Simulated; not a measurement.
Sn (SMILES [Sn+]), charge +1, doublet (all electrons, no relativity).

Here is a job for the program.
Input:
```yaml
crystal:
  periodic: [false, false, false]
  atoms:
    - {symbol: Sn, position_ang: [0.00000000, 0.00000000, 0.00000000]}
basis:
  gaussian:
    orbitals: STO-3G
hamiltonian:
  xc: r2scan
total_charge: 1
magnetization: {spin_polarized: true, initial_magnetization: 1}
```

Problem. What does this run give for the total energy, <S^2>, number of basis functions?

Solution. 
- total energy = -5965.2055 Eh
- <S^2> = 0.750
- number of basis functions = 27
